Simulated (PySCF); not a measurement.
## NMR parameters of ZrCp(NH2)3

ZrCp(NH2)3, C5H11N3Zr, point group C1.

Geometry:
```
atom   x (Å)   y (Å)   z (Å)
 Zr1  -0.002   0.008  -0.668
  C2  -1.223  -0.001   1.580
  C3  -0.389   1.147   1.583
  C4   0.955   0.711   1.597
  C5   0.955  -0.706   1.586
  C6  -0.392  -1.144   1.587
  H7  -2.312   0.001   1.567
  H8  -0.731   2.182   1.585
  H9   1.839   1.348   1.598
 H10   1.836  -1.349   1.586
 H11  -0.726  -2.181   1.583
 N12   1.866   0.067  -1.508
 H13   2.084   0.678  -2.292
 H14   2.731  -0.367  -1.195
 N15  -0.977   1.588  -1.532
 H16  -1.079   2.551  -1.223
 H17  -1.587   1.450  -2.336
 N18  -0.877  -1.642  -1.509
 H19  -0.459  -2.111  -2.310
 H20  -1.651  -2.213  -1.178
```

GIAO calculations in PySCF 2.14.0 with density-fitted response routines on the PBE0-D3(BJ)/def2-SVP structure: isolated species, scalar relativity only through the core potential, equivalent atoms averaged; basis pcSseg-1 (def2-TZVP on Zr).

Question: Give the isotropic shieldings (ppm) with B3LYP, PBE0.

Answer: 
```
                  atoms                             environment  B3LYP   PBE0
            N12/N15/N18              nitrogen bonded to Zr, 2 H  122.7  128.7
         C2/C3/C4/C5/C6             carbon bonded to 2 C, Zr, H   64.8   70.6
       H7/H8/H9/H10/H11  hydrogen on a carbon bonded to 2 C, Zr  25.27  25.04
H13/H14/H16/H17/H19/H20     hydrogen on a nitrogen bonded to Zr  27.74  27.66
     HOMO–LUMO gap (eV)                                       –   6.22   6.66
```

Question: And the chemical shifts, against references computed in the same way?

Answer: 
```csv
atoms,"nucleus, reference",B3LYP,PBE0
N12/N15/N18,"15N, NH3",140.8,137.0
C2/C3/C4/C5/C6,"13C, TMS",114.5,113.8
H7/H8/H9/H10/H11,"1H, TMS",6.11,6.23
H13/H14/H16/H17/H19/H20,"1H, TMS",3.64,3.61
```

Question: Which part of the shielding of N12/N15/N18 depends on the functional?

Answer: Diamagnetic: B3LYP 318, PBE0 319 ppm; paramagnetic: B3LYP -195, PBE0 -190 ppm. The diamagnetic part, set mainly by inner electrons, hardly moves; the paramagnetic part goes with low-lying magnetically allowed excitations and carries the spread.

Zr is described by an effective core potential, so it has no shielding of its own here; spin–orbit effects on the atoms bonded to it, which can be large, are absent, and the values of these neighbours are rough. Experimental scales use liquid or dissolved standards, which lie at an offset from isolated NH3 (liquid NH3: subtract about 20 ppm).

Wall time of the runs with 20 atoms in the input: B3LYP/pcSseg-1 Zr:def2-TZVP NMR shielding, 56 s; PBE0/pcSseg-1 Zr:def2-TZVP NMR shielding, 63 s. They ran on one thread of Arm Neoverse V1. This isn't a like-for-like benchmark. The hosts were shared with other jobs, which can slow a run.
